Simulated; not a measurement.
Start from `[OH][Sc]([F])[O][SiH3]` and change one atom or group to get `C[N](C)[Sc]([F])[O][SiH3]`.

PBE0-D4/def2-TZVP geometries, multiplicity 1. Each molecule was computed in one conformer, which needn't be the lowest.

Scalar relativity is left out up to krypton.

```json
{"property": "LUMO energy (B3LYP/def2-TZVPP) / eV", "`[OH][Sc]([F])[O][SiH3]`": "-2.44"}
{"property": "size of the dipole moment (PBE/def2-TZVPP) / D", "`[OH][Sc]([F])[O][SiH3]`": "2.12"}
{"property": "LUMO energy (ωB97M-V/def2-TZVPP) / eV", "`[OH][Sc]([F])[O][SiH3]`": "-0.53"}
{"property": "HOMO–LUMO gap (PBE/def2-TZVPP) / eV", "`[OH][Sc]([F])[O][SiH3]`": "4.12"}
{"property": "size of the dipole moment (ωB97M-V/def2-TZVPP) / D", "`[OH][Sc]([F])[O][SiH3]`": "2.17"}
{"property": "HOMO–LUMO gap (B3LYP/def2-TZVPP) / eV", "`[OH][Sc]([F])[O][SiH3]`": "5.89"}
```

(1) What does the change do to each property? (An estimate is asked.)

## Answers

(1) Computed: 
| property | `C[N](C)[Sc]([F])[O][SiH3]` | shift |
| --- | --- | --- |
| LUMO energy (B3LYP/def2-TZVPP) / eV | -2.15 | 0.29 |
| size of the dipole moment (PBE/def2-TZVPP) / D | 2.10 | -0.02 |
| LUMO energy (ωB97M-V/def2-TZVPP) / eV | -0.35 | 0.18 |
| HOMO–LUMO gap (PBE/def2-TZVPP) / eV | 2.63 | -1.49 |
| size of the dipole moment (ωB97M-V/def2-TZVPP) / D | 1.91 | -0.26 |
| HOMO–LUMO gap (B3LYP/def2-TZVPP) / eV | 4.15 | -1.74 |

With PBE0 the HOMO rises by 2.05 eV and the LUMO rises by 0.26 eV, so the gap narrows by about 1.79 eV. PBE moves the HOMO by 1.79 eV and ωB97M-V by 2.10 eV. Dipoles are sizes alone; their direction can turn.

B3LYP here is the variant with VWN-RPA as its local correlation; programs differ in this.

Wall times of runs on species here (9 to 16 atoms): PBE0-D4/def2-TZVPP single point (2 runs), 3.6 to 5.5 s each on 2 to 4 threads, plus one NVIDIA H100 GPU for one of the runs; PBE0-D4/def2-TZVP vibrational analysis (2 runs), 2.2 to 3.4 min each on 2 to 4 threads, plus one NVIDIA H100 GPU for one of the runs. They ran on AMD EPYC 7R13 or Arm Neoverse V1. The hosts and some GPUs were shared, so the times are rough. The program was a development build.
